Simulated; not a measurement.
The structure below was handed to an optimiser as a first guess. AlBH2, start arrangement: two intended bridges, folded.

```xyz
4

Al    -0.2372    -0.3110    -1.0250
B     -0.2372    -0.3110     1.0250
H      1.0451    -0.3110     0.0000
H     -0.5706     0.9329     0.0000
```
Charge 0, spin multiplicity 1.

Problem. What does the optimisation end at, by frozen-core CCSD(T)/def2-TZVP, restricted?

Solution. After 12 energy evaluations the energy has fallen by 47.9 kcal/mol and the atoms rearrange to a network that is planar, 3 bonds (1 Al with 1 neighbour, 1 B with 3 neighbours), SMILES [BH2][Al]. Against the start: No longer counted as bonds: Al1–H3 (1.64 → 3.07 Å), Al1–H4 (1.65 → 3.07 Å). Newly counted as bonds: B2–H3 (1.64 → 1.21 Å), B2–H4 (1.65 → 1.21 Å). The end point (C2v): minimum.

Final geometry:
```xyz
4

Al    -0.6879    -0.8968    -1.6616
B      0.0775     0.1010     0.1872
H      1.1032    -0.2146     0.7374
H     -0.4927     1.0103     0.7371
```

The log notes that the restricted HF determinant, a minimum among restricted ones, is lowered by spin polarisation, as is common in HF with low-lying triplets, stretched bonds or diradicals. The multiplicity was held at 1; other spin states were not compared, and one may lie lower. Bonds are judged by distance (1.2 times the sum of covalent radii, 1.32 for bridging hydrogen, 1.5 where pieces are held stiffly; atoms across a flat four-ring of two O, N, S or halogen bridges, and doubly bridged s-block atoms, are not joined).
